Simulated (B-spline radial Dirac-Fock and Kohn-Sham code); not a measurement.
The computed values come from a radial B-spline solver: relativistic Hartree-Fock (Dirac-Fock) wave functions, averaged over the configuration.

**Question.** This computed X-ray form factor belongs to an atom or ion in its tabulated ground configuration. Which?

```
sin θ/λ (Å⁻¹)      f₀
         0.06  83.438
         0.07  83.238
         0.15  80.637
         0.22  77.165
         0.27  74.221
         0.39  66.479
         0.71  48.622
         1.05  36.926
         1.89  20.981
```

**Answer.** Cf¹⁴⁺, with 84 electrons in [Xe] 4f14 5d10 5f3 6s2 6p1. f₀ tends to the number of electrons as s goes to zero, which the first rows give only roughly, and the rate of fall reflects the nuclear charge, 98.

**Question.** This computed X-ray form factor belongs to an atom or ion in its tabulated ground configuration. Which?

```
sin θ/λ (Å⁻¹)      f₀
         0.07  10.813
         0.09  10.697
         0.16  10.130
         0.19   9.836
         0.42   7.472
         0.51   6.619
         0.93   3.444
         2.07   1.300
         3.76   0.699
```

**Answer.** P⁴⁺, with 11 electrons in [Ne] 3s1. f₀ tends to the number of electrons as s goes to zero, which the first rows give only roughly, and the rate of fall reflects the nuclear charge, 15.
